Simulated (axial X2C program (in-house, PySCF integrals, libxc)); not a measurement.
# Low determinants of RgC at the PBE0 level, 2c

All values were computed with an axial X2C code built on PySCF integrals. Two-component (2c) means X2C with spin–orbit coupling and atomic mean-field two-electron Coulomb and Gaunt terms. Basis: Rg dyall-cv3z [14s16p12d8f4g], C dyall-v3z [7s6p2d1f] (cores contracted in-house); Gaussian nuclei, density fitting, unrestricted open shells. Masses: Rg 282 u (mass number), C 12.000 u.

Search at 1.764 Å (vertical energies from the lowest determinant):

| ΔE (eV) | state | electrons beyond evenly filled partner blocks | electrons in ±ω = 1/2, 3/2, 5/2, 7/2 |
| --- | --- | --- | --- |
| 0.00 | Ω = 1/2 | ω = 1/2 | 63 34 16 4 |
| 1.26 | Ω = 3/2 | ω = 3/2 | 62 35 16 4 |
| 2.25 | Ω = 5/2 | ω = 5/2 | 64 34 15 4 |
| 3.05 | Ω = 7/2 | ω = -1/2, ω = 3/2, ω = 5/2 | 63 35 15 4 |
| 3.26 | Ω = 3/2 | ω = 1/2, ω = -3/2, ω = 5/2 | 63 35 15 4 |
| 3.55 | Ω = 1/2 | ω = -1/2, ω = -3/2, ω = 5/2 | 63 35 15 4 |
| 3.58 | Ω = 9/2 | ω = 1/2, ω = 3/2, ω = 5/2 | 63 35 15 4 |

Lowest determinant, Ω = 1/2 (⟨Sz⟩ = -0.31, ⟨Lz⟩ = 0.81 at PBE0): Re = 1.762 Å, ωe = 998.5 cm⁻¹.

The determinant in row 2 of the search, Ω = 3/2 (⟨Sz⟩ = 0.51, ⟨Lz⟩ = 0.99 at PBE0), was followed along the bond at PBE0; measured from the minimum of the lowest determinant it gives:

Te = 1.164 eV (9389 cm⁻¹), Re = 1.837 Å, ωe = 845.1 cm⁻¹.

Question: Compare the bond of the determinant in row 2 with that of the lowest one.

Answer: At PBE0 its Re is 0.075 Å longer and its force constant, which goes as ωe², is 0.72 times that of the lowest determinant. T0 ≈ Te + Δωe/2 = 9389 + (-77) = 9312 cm⁻¹.

The search compares states at one distance, so a state with another bond length can lie lower; it is not exhaustive and yields mostly the lowest determinant of each block pattern, so other components and higher states of one pattern are missing. These are energies of single determinants, not of spin-adapted states; PBE0 term energies can be off by some tenths of an eV, and the functional has no current term.

Cost: 3 timed runs behind this (inputs of 2 atoms) needed 19 to 83 s of wall time each, on one thread of Arm Neoverse V1. The hosts were shared with other jobs, which can slow a run.
